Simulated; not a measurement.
# Molecular dynamics of GaH₃O

Input:

```yaml
crystal:
  periodic: [false, false, false]
  atoms:
    - { symbol: Ga, position_ang: [0.0944, 0.2415, 0.6367] }
    - { symbol: H, position_ang: [-0.8013, -0.0974, -1.1406] }
    - { symbol: O, position_ang: [1.1131, -0.7226, -0.2807] }
    - { symbol: H, position_ang: [0.0867, -0.5164, -1.0231] }
    - { symbol: H, position_ang: [-0.4929, 1.0949, 1.8077] }
magnetization:
  spin_polarized: true
basis:
  gaussian: { orbitals: def2-SVP }
hamiltonian:
  xc: b3lyp
  dispersion: d4
md:
  timestep: 0.5
  n_steps: 150
  ensemble: nve
  temperature: 600.0
  initial_velocities: maxwell_boltzmann
  seed: 747370
```

Command:

```bash
$ dft run input.yaml --threads 1 --pin off --max-ram 2048MiB --backend cpu --events-out ev --progress --plain --runs-dir out
```

It starts from a rough guess of a transition structure, not a stationary point.

Output, in part (step lines, the closing report, with atoms numbered from 0):

```
md step     0: t =     0.00 fs  T =   600.0 K  F+E_penalty+E_count = -54464.36957853 eV  E_kin = 0.232668 eV  conserved = -54464.13691053 eV  (29 SCF iters)
[... lines left out ...]
Total energy: -54465.00979482 eV, -2001.5521922500 hartree
Atom 0 at     0.076061     0.256419     0.663585 Å, force    -1.697354    -0.138065    -2.400853 eV/Å
Atom 1 at    -1.086102    -0.098482    -0.612157 Å, force     0.252463     0.389011     1.118566 eV/Å
Atom 2 at     1.190280    -0.794680    -0.419582 Å, force     8.327433     0.747468     7.902195 eV/Å
Atom 3 at     0.511654    -0.757404    -0.912231 Å, force    -7.989231    -0.425230    -7.013651 eV/Å
Atom 4 at    -0.589579     1.449119     1.513097 Å, force     1.106688    -0.573184     0.393743 eV/Å
Dipole moment:    -0.048295     0.240948     0.447736 e Å
```

The steps, from the saved trajectory:

```
time (fs)  T (K)  potential energy less start (eV)  conserved less start (meV/atom)
        0    600                             0.000                             0.00
      2.5    759                            -0.061                             0.16
        5   2028                            -0.551                             0.48
      7.5   3931                            -1.306                            -2.83
       10   5954                            -2.095                            -3.83
     12.5   4915                            -1.671                             0.37
       15   6001                            -2.096                            -0.22
     17.5   5710                            -1.983                            -0.33
       20   6058                            -2.129                            -2.56
     22.5   3548                            -1.140                             0.61
       25   4879                            -1.666                            -1.28
     27.5   3067                            -0.941                             3.20
       30   3522                            -1.138                            -0.93
     32.5   1139                            -0.206                             0.55
       35   2436                            -0.720                            -1.67
     37.5    951                            -0.125                             2.26
       40   2675                            -0.807                            -0.51
     42.5   2921                            -0.898                             0.48
       45   6203                            -2.188                            -3.03
     47.5   5786                            -2.016                            -0.96
       50   6286                            -2.206                            -0.12
     52.5   5921                            -2.063                             0.14
       55   6391                            -2.266                            -4.01
     57.5   5533                            -1.933                            -4.04
       60   3029                            -0.939                             0.47
     62.5   2895                            -0.891                            -0.22
       65   1666                            -0.409                             0.79
     67.5   2476                            -0.738                            -2.05
       70    894                            -0.111                             0.54
     72.5   2683                            -0.810                            -0.55
       75   2271                            -0.640                             1.59
```

All steps were run. The conserved energy stayed within 4.2 meV per atom of its start (net change 1.6 meV per atom), so there is no drift, though single steps change it by up to 22 meV in the whole system, a sign of fast motions only just resolved. The kinetic energy rose, since the run started high on the potential surface and went downhill. A run of 0.075 ps of so small a system gives no equilibrium averages. The orbitals were unrestricted but ended closed-shell.

The planned step would form H2–H4 and break Ga1–H2, O3–H4. These pairs go: H2–H4 0.99 → 1.75 Å, Ga1–H2 2.02 → 1.76 Å, O3–H4 1.28 → 0.84 Å. In the last frame they stand as before the step (other bonds may differ from the relaxed reactants and products). It ends as one piece, GaH3O. Pairs count as bonded within 1.25 times the sum of covalent radii (0.12 Å more for H–H).

Last frame:

```xyz
5
Properties=species:S:1:pos:R:3
Ga 0.076 0.256 0.664
H -1.086 -0.099 -0.612
O 1.190 -0.795 -0.420
H 0.512 -0.757 -0.912
H -0.590 1.449 1.513
```

Run time: 4.8 min on 1 thread of Arm Neoverse V2, with other jobs on the host, peak memory 0.14 GiB.
